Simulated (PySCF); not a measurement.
Ra⁶⁸⁺: ionisation energy

Ra⁶⁸⁺ [Ar] 3d2 (3F) → Ra⁶⁹⁺ [Ar] 3d1 (2D), as a difference of total energies. All numbers are calculated (PySCF 2.14, scalar relativity by spin-free X2C-1e, in an even-tempered Gaussian basis (17 s from 21 bohr⁻², ratio 2.5; 13 p from 28 bohr⁻², ratio 2.5; 7 d from 28 bohr⁻², ratio 2.5; 4 f from 97 bohr⁻², ratio 2.7; 3 g from 150 bohr⁻², ratio 2.7)). Correlated levels: outer shells: [Ne] frozen; virtual orbitals above 40 to 60 times the deepest correlated orbital energy dropped. The calculations carry no spin-orbit coupling.

| method | ionisation energy (eV) |
| --- | --- |
| UHF | 7988.8 |
| LDA | 7985.3 |
| PBE | 7987.4 |
| PBE0 | 7988.1 |
| r2SCAN | 7990.6 |
| M06-L | 7990.0 |
| PW91 | 7988.4 |
| MP2 (outer shells) | 7988.4 |
| SCS-MP2 (outer shells) | 7988.4 |

Spin-orbit coupling is strong in these open shells (close to jj coupling). The scalar numbers leave it out and a first-order estimate fails, so it can dominate the gap to the real levels.

Breit and QED terms and the two-electron picture change are absent.

For comparison: 8080 ± 50 eV (theoretical estimate listed by NIST; NIST Atomic Spectra Database, ionization energies).
